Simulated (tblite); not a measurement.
Compound: CH8OSSi3.
Atom-mapped SMILES: `[SiH3:1][O:2][Si@@H:3]1[SiH2:4][CH2:5][S:6]1` (hydrogens: H7, H8, H9 on Si1; H10 on Si3; H11, H12 on Si4; H13, H14 on C5)

The geometry is computed with GFN2-xTB (gas phase).

Some entries are withheld. Bonds in one row agree within 0.01 Å.

| coordinate | value |
| --- | --- |
| Si1–O2 | ? |
| O2–Si3 | 1.618 Å |
| Si3–Si4 | 2.312 Å |
| Si4–C5 | ? |
| C5–S6 | ? |
| Si3–S6 | 2.173 Å |
| Si1–H7, Si1–H8, Si1–H9 | 1.460 Å |
| Si3–H10 | 1.458 Å |
| Si4–H11 | 1.466 Å |
| Si4–H12 | 1.469 Å |
| C5–H13 | 1.087 Å |
| C5–H14 | 1.088 Å |
| Si1–O2–Si3 | 155.0° |
| O2–Si3–Si4 | ? |
| O2–Si3–S6 | 114.0° |
| Si4–Si3–S6 | 82.7° |
| Si3–Si4–C5 | ? |
| Si4–C5–S6 | 103.4° |
| Si3–S6–C5 | ? |

Fill in the missing values.

- Si1–O2 = 1.628 Å, drawn single (oxygen-bound silicon to siloxane oxygen); 0.14 Å below the sum of covalent radii, 1.77 Å.
- Si4–C5 = 1.929 Å, drawn single (SiH2 silicon to sp3 carbon bound to sulfur); 0.06 Å above the sum of covalent radii, 1.87 Å.
- C5–S6 = 1.850 Å, drawn single (ends: sp3 carbon bound to sulfur; sulfur bonded to C and Si); 0.04 Å above the sum of covalent radii, 1.81 Å.
- O2–Si3–Si4 = 118.1°, at the oxygen-bound silicon; the outer atoms are 3.390 Å apart.
- Si3–Si4–C5 = 83.7°, at the SiH2 silicon, inside a 4-membered ring; the outer atoms are 2.845 Å apart.
- Si3–S6–C5 = 89.6°, at the sulfur bonded to C and Si, inside a 4-membered ring; the outer atoms are 2.845 Å apart.

Radii are Cordero's, carbon taken as 0.76, 0.73 or 0.69 Å for four, three, and two or fewer neighbours.

Its lowest GFN2-xTB frequency is 8 cm⁻¹, too small to tell a flat minimum from a shallow saddle. The numbers are those of one conformer (Si1–O2–Si3–Si4 63°). 3 starts were optimised and ended at 0.00, 0.03 and 0.03 kcal/mol (GFN2-xTB); the lowest of these is shown.

Wall time of the runs with 14 atoms in the input: GFN2-xTB harmonic vibrations run, 0.57 s; GFN2-xTB geometry optimisation, 0.82 s. They ran on one thread of Arm Neoverse V1. Each time covers all that its run computed. The hosts were shared with other jobs, which can slow a run.
